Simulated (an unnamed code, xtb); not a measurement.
Molecule: SiHCl, charge 0, multiplicity 1. SMILES: Cl[SiH]

Atoms: Si1, H2, Cl3. Bonds: Si1-H2, Si1-Cl3.

Optimised bond lengths (Å) and angles (degrees) at several levels: GFN1-xTB with xtb; GFN2-xTB with xtb; SVWN5/def2-TZVP with the unnamed code; PBE0/def2-TZVP with the unnamed code; wB97X-V/def2-TZVP with the unnamed code.

```csv
coordinate,GFN1-xTB,GFN2-xTB,SVWN5/def2-TZVP,PBE0/def2-TZVP,wB97X-V/def2-TZVP
Si1-H2,1.504,1.484,1.544,1.529,1.522
Si1-Cl3,2.049,2.065,2.071,2.077,2.075
H2-Si1-Cl3,95.9,97.2,93.9,94.7,94.9
```
